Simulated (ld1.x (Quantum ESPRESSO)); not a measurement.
Ranking TM semilocal potentials for Pu (Z = 94)

All share these settings but for the change named:

plutonium (Pu), norm-conserving Troullier–Martins (semilocal form), made with ld1.x (Quantum ESPRESSO) 7.5 (LDA (PZ), scalar-relativistic). Core [Rn], reference 5f6 6d0 7s1.5 7p0.5. Waves: 7s (bound): rc 3.70 bohr; 7p (bound): rc 3.65 bohr; 6d (bound, empty): rc 3.15 bohr; 5f (bound): rc 1.30 bohr. Local part: the f channel. Core correction: none.

Test errors are all-electron minus pseudo excitation energies from the reference, over 5f6 6d0 7s2 7p0; 5f6 6d0 7s1 7p0; 5f6 6d0 7s0 7p0; 5f6 6d1 7s1 7p0; 5f5 6d0 7s0 7p0; 5f6 6d0 7s1.5 7p0; 5f4 6d0 7s0 7p0. None of these files shows a bound ghost.

The base gives 1897.1 meV.

Of 5 variants that were run, those that failed, showed a ghost or another fault, or gave nearly equal values are left out.

A variant can come out equal or close to the base, since the largest error may sit in a test that the change hardly touches while other tests move.

Task: Rank these variants by their largest absolute test error, smallest first.
A. all radii scaled by about 0.90 (s 3.32, p 3.28, d 2.84, f 1.16 bohr)
B. all radii scaled by about 1.21 (s 4.48, p 4.42, d 3.82, f 1.58 bohr)
C. all radii scaled by about 1.34 (s 4.96, p 4.90, d 4.22, f 1.74 bohr)

Result: A (1922.0 meV), B (2245.2 meV), C (2594.2 meV).

Time and hardware: 4 timed runs behind this needed 3.9 to 4.8 s of wall time each, on one thread (processor not recorded).
